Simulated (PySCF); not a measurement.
Compound: TeEt2, C4H10Te.
Bonds: Te1–C2, Te1–C9, C2–C3, C9–C10. Hydrogens: H4, H5 on C2; H6, H7, H8 on C3; H11, H12 on C9; H13, H14, H15 on C10.

Method used: PBE0-D3(BJ)/def2-SVP geometry optimisation, gas phase, def2 core potentials past Kr (PySCF 2.14.0).

(1) Give the optimised bond lengths and angles.

## Answers

(1) 
```tsv
bond	length (Å)
Te1–C2, Te1–C9	2.170
C2–C3, C9–C10	1.516
C2–H4 and 3 like bonds	1.100
C3–H6 and 5 like bonds	1.101
```

Bonds in one row agree within 0.01 Å and their mean is given. A selection of angles:
```tsv
angle	degrees
C2–Te1–C9	93.5
Te1–C2–C3	111.9
Te1–C2–H4	107.1
Te1–C2–H5	106.3
C3–C2–H4	111.5
H4–C2–H5	108.3
C2–C3–H6	110.5
H6–C3–H7	107.3
```

Dihedral angles: C9–Te1–C2–C3 -171° (antiperiplanar); C2–Te1–C9–C10 180° (antiperiplanar). The mirror-image conformer, all signs reversed, is as good.

Point group: near Cs, missed by 0.21 Å at most; the miss may be what the optimiser left on a soft mode. PBE0-D3(BJ)/def2-SVP frequencies: not computed here. The numbers are those of one conformer.

On one thread, Arm Neoverse V1 (aarch64) (shared host), this took 44 s and 0.52 GiB of memory at its peak. These figures are those of the optimisation.
